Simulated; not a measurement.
Program: an electronic-structure code.

The input (input.yaml):

```yaml
crystal:
  periodic: [false, false, false]
  atoms:
    - { symbol: O, position_ang: [0.195253, -2.200507, -0.687985] }
    - { symbol: Si, position_ang: [0.012706, -0.87666, 0.359842] }
    - { symbol: C, position_ang: [1.154019, 0.62705, 0.123299] }
    - { symbol: O, position_ang: [0.038745, 1.427994, -0.519175] }
    - { symbol: C, position_ang: [-1.093086, 0.589159, -0.17305] }
    - { symbol: Cl, position_ang: [-2.05845, 1.27125, 1.348269] }
    - { symbol: H, position_ang: [0.353001, -1.78083, -1.604811] }
    - { symbol: H, position_ang: [-0.180755, -1.429003, 1.684559] }
    - { symbol: H, position_ang: [2.00248, 0.571547, -0.58465] }
    - { symbol: H, position_ang: [1.504134, 1.126239, 1.0485] }
    - { symbol: H, position_ang: [-1.862548, 0.616661, -0.974197] }
basis:
  gaussian: { orbitals: STO-3G }
hamiltonian:
  xc: r2scan
  dispersion: d4
md:
  timestep: 0.5
  n_steps: 25
  ensemble: nvt_langevin
  temperature: 700.0
  initial_velocities: maxwell_boltzmann
  seed: 28639
  temperature_schedule: [{ n_steps: 500, end_temperature: 100.0 }]
```

Run as:

```bash
$ dft run input.yaml --threads 1 --pin off --max-ram 2048MiB --backend cpu --events-out ev --progress --plain --runs-dir out
```

Problem. What does the program answer?

Solution. The input was rejected before any iteration.

```
Error: invalid value for `md.temperature_schedule`: takes 500 steps (the sum of its n_steps), more than the run's md.n_steps: 25 — raise that, or shorten the schedule
```

Cost: the r2SCAN-D4/STO-3G dynamics run behind this (11 atoms in its input) lasted 0.02 s of wall time on one thread of Intel Xeon 6975P-C (Granite Rapids). The host was shared, so the time is rough. The program was a development build.
